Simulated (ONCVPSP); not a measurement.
**How hard is this plutonium ONCV potential?**

ONCVPSP 4.0.1 input, shortened (lines: element, Z, core and valence counts, functional; n l f; lmax; l rc ep ncon nbas qcut; lloc lpopt rc5 dvloc0; l nproj debl; icmod fcfact rcfact), revPBE, scalar-relativistic:

```
  Pu 94.00   13    5  -102130      upf
    1    0    2.00
    2    0    2.00
    2    1    6.00
    3    0    2.00
    3    1    6.00
    3    2   10.00
    4    0    2.00
    4    1    6.00
    4    2   10.00
    4    3   14.00
    5    0    2.00
    5    1    6.00
    5    2   10.00
    5    3    5.00
    6    0    2.00
    6    1    6.00
    6    2    1.00
    7    0    2.00
    3
    0    2.20    0.00    3    7    5.30
    1    2.20    0.00    4    7    7.70
    2    2.55    0.00    4    8    3.90
    3    1.50    0.00    4    9   13.60
    4    5    1.45    3.00
    0    2    2.30
    1    1    2.10
    2    1    3.30
    3    3    3.00
    0    0.00    0.00
```

Task: For each optimised wave give the share of its norm inside rc, the residual kinetic energy above qcut (Ha) and the cutoffs (Ha) for errors of 10, 1, 0.1 and 0.01 mHa per electron.

Result:

| wave | norm inside rc | residual KE | 10 mHa | 1 mHa | 0.1 mHa | 0.01 mHa |
| --- | --- | --- | --- | --- | --- | --- |
| 6s | 0.948 | 5.5e-06 | 7.5 | 10.2 | 11.9 | 14.2 |
| 7s | 0.065 | 4.9e-06 | 5.9 | 9.4 | 11.7 | 13.8 |
| 6p | 0.803 | 5.5e-08 | 12.3 | 16.7 | 20.4 | 23.4 |
| 6d | 0.379 | 9.5e-06 | 3.6 | 5.1 | 6.3 | 7.9 |
| 5f | 0.688 | 2.0e-08 | 47.6 | 58.3 | 67.3 | 74.6 |
| f projector 2 | 0.085 | 8.9e-09 | 45.9 | 57.9 | 67.8 | 75.8 |
| f projector 3 | 0.098 | 7.4e-08 | 50.6 | 62.8 | 72.7 | 80.4 |

The occupied waves need 58 Ha and 67 Ha for 1 and 0.1 mHa. Note: no bound ghost flagged; GHOST(+) flagged for s at 38.9 eV.

Time and hardware: the ONCVPSP run behind this needed 12 s (wall time) on one thread (processor not recorded).
